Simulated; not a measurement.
Am4+, 91 electrons, occupied as [Rn] 5f5. Calculated with a radial shooting solver on a logarithmic mesh with Libxc functionals: scalar-relativistic Kohn-Sham, AM05, spin-polarised, spherical densities, point nucleus; open shells are filled with parallel spins first (spin-orbit coupling, left out, can overturn this in heavy ions).

Radial electron density D(r) = 4 pi r^2 rho(r):

```
   r/bohr * D(r) (the largest magnitude, 188, reaches the edge; | marks zero)
0.0005268 |  *
0.0007027 |    *
0.0009447 |      *
  0.00126 |         *
 0.001694 |             *
 0.002259 |                   *
 0.003038 |                         *
 0.004052 |                               *
 0.005447 |                                    *
 0.007265 |                                       *
 0.009768 |                                       *
  0.01303 |                                    *
  0.01752 |                                   *
  0.02336 |                                        *
  0.03141 |                                                  *
  0.04189 |                                                      *
  0.05632 |                                               *
  0.07512 |                                           *
    0.101 |                                                   *
   0.1347 |                                                *
   0.1811 |                                 *
   0.2416 |                                    *
   0.3222 |                                   *
   0.4332 |                  *
   0.5777 |            *
   0.7768 |         *
    1.036 |     *
    1.393 |   *
    1.858 | *
    2.498 *
    3.331 *
    4.479 *
```

D(r) has 4 maxima, at r = 0.00800, 0.0403, 0.113, 0.277 bohr, and minima at 0.0164, 0.0710, 0.199 bohr, inside which lie 1.83, 10.75, 30.21 electrons.

Run time: the calculation behind this needed 0.49 s on one thread (processor not recorded).
